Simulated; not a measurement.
Results of a calculation; reference values are marked as such.
All-electron atom: the mendelevium ion Md+ in [Rn] 5f12 7s1 7p1 (not the ground configuration).

Level of theory: scalar-relativistic Kohn-Sham, PBE, spin-polarised, spherical densities, finite nucleus; open shells are filled with parallel spins first (spin-orbit coupling, left out, can overturn this in heavy ions); Fermi nuclear charge, rms radius 5.89 fm (estimated from 0.836 A^(1/3) + 0.57 fm) (a radial shooting solver on a logarithmic mesh with Libxc functionals).

Energy parts (eV):
total: -968938.37
kinetic: 1190489.19
electron-nucleus: -2498682.47
Hartree: 354501.72
exchange-correlation: -15246.81

Orbitals (lengths in bohr, moments of r in powers of bohr; r(90%) holds 90 % of the orbital's charge):
[
 {"orbital": "1s up", "occ.": "1", "eigenvalue (eV)": "-146225.1", "r(90%)": "0.0221", "<1/r>": "146.7", "<r>": "0.01181", "<r^2>": "0.0001988"},
 {"orbital": "1s down", "occ.": "1", "eigenvalue (eV)": "-146225.1", "r(90%)": "0.0221", "<1/r>": "146.7", "<r>": "0.01181", "<r^2>": "0.0001988"},
 {"orbital": "2s up", "occ.": "1", "eigenvalue (eV)": "-28385.16", "r(90%)": "0.0777", "<1/r>": "34.66", "<r>": "0.04950", "<r^2>": "0.002931"},
 {"orbital": "2s down", "occ.": "1", "eigenvalue (eV)": "-28385.14", "r(90%)": "0.0777", "<1/r>": "34.66", "<r>": "0.04950", "<r^2>": "0.002931"},
 {"orbital": "2p up", "occ.": "3", "eigenvalue (eV)": "-22712.74", "r(90%)": "0.0779", "<1/r>": "27.27", "<r>": "0.04751", "<r^2>": "0.002774"},
 {"orbital": "2p down", "occ.": "3", "eigenvalue (eV)": "-22712.72", "r(90%)": "0.0779", "<1/r>": "27.27", "<r>": "0.04751", "<r^2>": "0.002774"},
 {"orbital": "3s up", "occ.": "1", "eigenvalue (eV)": "-7384.208", "r(90%)": "0.189", "<1/r>": "12.64", "<r>": "0.1281", "<r^2>": "0.01883"},
 {"orbital": "3s down", "occ.": "1", "eigenvalue (eV)": "-7383.896", "r(90%)": "0.189", "<1/r>": "12.64", "<r>": "0.1281", "<r^2>": "0.01883"},
 {"orbital": "3p up", "occ.": "3", "eigenvalue (eV)": "-5842.221", "r(90%)": "0.202", "<1/r>": "10.60", "<r>": "0.1346", "<r^2>": "0.02105"},
 {"orbital": "3p down", "occ.": "3", "eigenvalue (eV)": "-5841.887", "r(90%)": "0.202", "<1/r>": "10.60", "<r>": "0.1346", "<r^2>": "0.02105"},
 {"orbital": "3d up", "occ.": "5", "eigenvalue (eV)": "-4692.291", "r(90%)": "0.190", "<1/r>": "9.712", "<r>": "0.1231", "<r^2>": "0.01770"},
 {"orbital": "3d down", "occ.": "5", "eigenvalue (eV)": "-4692.025", "r(90%)": "0.190", "<1/r>": "9.713", "<r>": "0.1231", "<r^2>": "0.01770"},
 {"orbital": "4s up", "occ.": "1", "eigenvalue (eV)": "-1988.979", "r(90%)": "0.393", "<1/r>": "5.542", "<r>": "0.2748", "<r^2>": "0.08519"},
 {"orbital": "4s down", "occ.": "1", "eigenvalue (eV)": "-1988.775", "r(90%)": "0.393", "<1/r>": "5.542", "<r>": "0.2748", "<r^2>": "0.08519"},
 {"orbital": "4p up", "occ.": "3", "eigenvalue (eV)": "-1487.246", "r(90%)": "0.433", "<1/r>": "4.740", "<r>": "0.3003", "<r^2>": "0.1023"},
 {"orbital": "4p down", "occ.": "3", "eigenvalue (eV)": "-1487.076", "r(90%)": "0.433", "<1/r>": "4.740", "<r>": "0.3003", "<r^2>": "0.1023"},
 {"orbital": "4d up", "occ.": "5", "eigenvalue (eV)": "-1049.023", "r(90%)": "0.457", "<1/r>": "4.273", "<r>": "0.3102", "<r^2>": "0.1105"},
 {"orbital": "4d down", "occ.": "5", "eigenvalue (eV)": "-1048.831", "r(90%)": "0.457", "<1/r>": "4.273", "<r>": "0.3102", "<r^2>": "0.1105"},
 {"orbital": "4f up", "occ.": "7", "eigenvalue (eV)": "-608.7667", "r(90%)": "0.459", "<1/r>": "3.933", "<r>": "0.2995", "<r^2>": "0.1040"},
 {"orbital": "4f down", "occ.": "7", "eigenvalue (eV)": "-608.4647", "r(90%)": "0.459", "<1/r>": "3.933", "<r>": "0.2995", "<r^2>": "0.1040"},
 {"orbital": "5s up", "occ.": "1", "eigenvalue (eV)": "-469.9735", "r(90%)": "0.783", "<1/r>": "2.571", "<r>": "0.5561", "<r^2>": "0.3457"},
 {"orbital": "5s down", "occ.": "1", "eigenvalue (eV)": "-469.0649", "r(90%)": "0.782", "<1/r>": "2.573", "<r>": "0.5558", "<r^2>": "0.3453"},
 {"orbital": "5p up", "occ.": "3", "eigenvalue (eV)": "-308.6440", "r(90%)": "0.897", "<1/r>": "2.177", "<r>": "0.6319", "<r^2>": "0.4480"},
 {"orbital": "5p down", "occ.": "3", "eigenvalue (eV)": "-307.5005", "r(90%)": "0.896", "<1/r>": "2.179", "<r>": "0.6314", "<r^2>": "0.4474"},
 {"orbital": "5d up", "occ.": "5", "eigenvalue (eV)": "-157.8447", "r(90%)": "1.06", "<1/r>": "1.831", "<r>": "0.7281", "<r^2>": "0.6018"},
 {"orbital": "5d down", "occ.": "5", "eigenvalue (eV)": "-156.5362", "r(90%)": "1.06", "<1/r>": "1.833", "<r>": "0.7277", "<r^2>": "0.6013"},
 {"orbital": "6s up", "occ.": "1", "eigenvalue (eV)": "-76.4962", "r(90%)": "1.73", "<1/r>": "1.095", "<r>": "1.216", "<r^2>": "1.651"},
 {"orbital": "6s down", "occ.": "1", "eigenvalue (eV)": "-75.3366", "r(90%)": "1.73", "<1/r>": "1.092", "<r>": "1.218", "<r^2>": "1.657"},
 {"orbital": "6p up", "occ.": "3", "eigenvalue (eV)": "-38.8049", "r(90%)": "2.23", "<1/r>": "0.8402", "<r>": "1.539", "<r^2>": "2.669"},
 {"orbital": "6p down", "occ.": "3", "eigenvalue (eV)": "-37.8581", "r(90%)": "2.23", "<1/r>": "0.8385", "<r>": "1.540", "<r^2>": "2.671"},
 {"orbital": "5f up", "occ.": "7", "eigenvalue (eV)": "-20.7601", "r(90%)": "1.65", "<1/r>": "1.282", "<r>": "1.038", "<r^2>": "1.310"},
 {"orbital": "5f down", "occ.": "5", "eigenvalue (eV)": "-19.4590", "r(90%)": "1.66", "<1/r>": "1.279", "<r>": "1.041", "<r^2>": "1.320"},
 {"orbital": "7s up", "occ.": "1", "eigenvalue (eV)": "-12.7439", "r(90%)": "4.61", "<1/r>": "0.3890", "<r>": "3.206", "<r^2>": "11.49"},
 {"orbital": "7s down", "occ.": "0", "eigenvalue (eV)": "-11.3791", "r(90%)": "4.49", "<1/r>": "0.3981", "<r>": "3.138", "<r^2>": "10.99"},
 {"orbital": "7p up", "occ.": "1", "eigenvalue (eV)": "-7.2126", "r(90%)": "6.24", "<1/r>": "0.2851", "<r>": "4.330", "<r^2>": "20.97"}
]

The highest occupied level is 7p up at -7.213 eV. The configuration is held as typed, so some empty levels lie below it. The density falls to 0.001 e/bohr^3 at r = 4.96 bohr. The spin density at the nucleus is 423.4 e/bohr^3 (1s 1.0, 2s -1.2, 3s -11.8, 4s 11.3, 5s -36.4, 6s 26.7, 7s 433.7). The electron density at the nucleus is 1.496e+07 e/bohr^3 (large components only). Spin moment in Bohr magnetons: 4.

Cost: the calculation behind this took 0.6 s of wall time on one thread (processor not recorded).
